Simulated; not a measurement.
**Molecular dynamics, step by step**

CH5FOSSi, singlet, PBE0-D4/cc-pVDZ. Settings (timestep in fs, temperature in K; T counts 24 degrees of freedom):

```yaml
hamiltonian: {xc: pbe0, dispersion: d4}
md: {n_steps: 80, timestep: 0.25, temperature: 1000, ensemble: nvt_nose_hoover, seed: 303, initial_velocities: maxwell_boltzmann}
```

Start, the saddle point found with PBE0-D4 in triple zeta (not stationary at another level):

```
10
angstrom
H -0.0225 1.2505 -1.6049
O -0.1242 0.1449 -1.2589
C 0.0094 0.1003 -0.0019
Si -0.1117 -1.6212 0.8226
S 0.2884 1.4759 0.9494
H 0.2546 2.3147 -0.3252
F 0.1281 2.4269 -1.5919
H 0.0330 -1.4569 2.2859
H 0.9797 -2.4504 0.2590
H -1.4350 -2.1847 0.4659
```

| step | time (fs) | potential energy less the start (meV) | kinetic energy (meV) | T (K) |
| --- | --- | --- | --- | --- |
| 0 | 0.00 | 0.0 | 1034.1 | 1000 |
| 5 | 1.25 | 100.8 | 933.5 | 903 |
| 10 | 2.50 | 309.8 | 725.0 | 701 |
| 15 | 3.75 | 481.6 | 553.5 | 535 |
| 20 | 5.00 | 498.4 | 537.0 | 519 |
| 25 | 6.25 | 323.3 | 712.1 | 689 |
| 30 | 7.50 | 57.0 | 977.9 | 946 |
| 35 | 8.75 | 39.0 | 995.2 | 962 |
| 40 | 10.00 | 377.6 | 660.2 | 638 |
| 45 | 11.25 | 223.0 | 812.8 | 786 |
| 50 | 12.50 | 122.1 | 914.6 | 884 |
| 55 | 13.75 | 262.4 | 775.9 | 750 |
| 60 | 15.00 | 360.8 | 678.4 | 656 |
| 65 | 16.25 | 334.6 | 705.2 | 682 |
| 70 | 17.50 | 183.1 | 857.3 | 829 |
| 75 | 18.75 | 2.8 | 1037.6 | 1003 |
| 80 | 20.00 | 116.1 | 925.0 | 895 |

Step 10, positions (Å) and forces (eV/Å):

```csv
atom,x,y,z,Fx,Fy,Fz
H1,0.050,1.219,-1.695,-0.225,1.443,0.826
O2,-0.126,0.144,-1.247,0.327,-0.826,0.741
C3,0.022,0.084,0.024,-0.362,1.004,-1.925
Si4,-0.117,-1.629,0.813,-1.023,-0.953,1.277
S5,0.290,1.484,0.956,0.120,-0.220,1.103
H6,0.226,2.334,-0.187,-0.015,0.110,-0.984
F7,0.125,2.444,-1.622,0.068,-1.071,-0.070
H8,0.100,-1.476,2.353,-0.274,-0.089,-1.056
H9,0.965,-2.469,0.265,0.256,-0.129,-0.213
H10,-1.507,-2.299,0.460,1.128,0.732,0.301
```

Step 15, positions (Å) and forces (eV/Å):

| atom | x | y | z | Fx | Fy | Fz |
| --- | --- | --- | --- | --- | --- | --- |
| H1 | 0.082 | 1.232 | -1.725 | -0.377 | 1.790 | 1.042 |
| O2 | -0.127 | 0.142 | -1.241 | 0.480 | -0.885 | 1.084 |
| C3 | 0.028 | 0.077 | 0.034 | -0.502 | 1.329 | -2.551 |
| Si4 | -0.120 | -1.633 | 0.810 | -1.036 | -1.304 | 1.563 |
| S5 | 0.290 | 1.488 | 0.960 | 0.149 | -0.447 | 1.425 |
| H6 | 0.211 | 2.346 | -0.138 | -0.009 | 0.181 | -1.163 |
| F7 | 0.124 | 2.451 | -1.636 | 0.125 | -1.458 | -0.240 |
| H8 | 0.128 | -1.488 | 2.367 | -0.378 | -0.101 | -1.303 |
| H9 | 0.964 | -2.481 | 0.263 | 0.192 | -0.052 | -0.210 |
| H10 | -1.521 | -2.342 | 0.463 | 1.355 | 0.947 | 0.354 |

Step 55, positions (Å) and forces (eV/Å):

| atom | x | y | z | Fx | Fy | Fz |
| --- | --- | --- | --- | --- | --- | --- |
| H1 | 0.132 | 1.438 | -1.654 | -0.437 | 2.728 | -0.542 |
| O2 | -0.115 | 0.106 | -1.156 | -0.185 | 0.554 | -4.901 |
| C3 | 0.045 | 0.070 | 0.011 | -0.129 | -0.151 | 4.422 |
| Si4 | -0.144 | -1.690 | 0.800 | 1.801 | 0.271 | -0.165 |
| S5 | 0.299 | 1.518 | 1.012 | 0.057 | -0.706 | 0.772 |
| H6 | 0.124 | 2.380 | -0.020 | 0.082 | 0.283 | -0.551 |
| F7 | 0.118 | 2.516 | -1.768 | 0.162 | -2.813 | 0.323 |
| H8 | 0.185 | -1.605 | 2.199 | 0.032 | 0.084 | 1.165 |
| H9 | 0.941 | -2.507 | 0.176 | 0.016 | 0.035 | -0.177 |
| H10 | -1.381 | -2.352 | 0.557 | -1.399 | -0.286 | -0.346 |

Last step (80):

```json
{"atom": "H1", "x (Å)": "0.0200", "y (Å)": "1.6757", "z (Å)": "-1.7398"}
{"atom": "O2", "x (Å)": "-0.1055", "y (Å)": "0.0876", "z (Å)": "-1.1736"}
{"atom": "C3", "x (Å)": "0.0382", "y (Å)": "0.0707", "z (Å)": "0.0633"}
{"atom": "Si4", "x (Å)": "-0.1374", "y (Å)": "-1.7286", "z (Å)": "0.7985"}
{"atom": "S5", "x (Å)": "0.3044", "y (Å)": "1.5311", "z (Å)": "1.0555"}
{"atom": "H6", "x (Å)": "0.1251", "y (Å)": "2.3886", "z (Å)": "-0.0430"}
{"atom": "F7", "x (Å)": "0.1158", "y (Å)": "2.5535", "z (Å)": "-1.8522"}
{"atom": "H8", "x (Å)": "0.1676", "y (Å)": "-1.6676", "z (Å)": "2.3507"}
{"atom": "H9", "x (Å)": "0.9112", "y (Å)": "-2.4825", "z (Å)": "0.0535"}
{"atom": "H10", "x (Å)": "-1.6118", "y (Å)": "-2.3307", "z (Å)": "0.5283"}
```

The run took about 5.3 min on 4 CPU threads of an Intel Xeon (shared host).
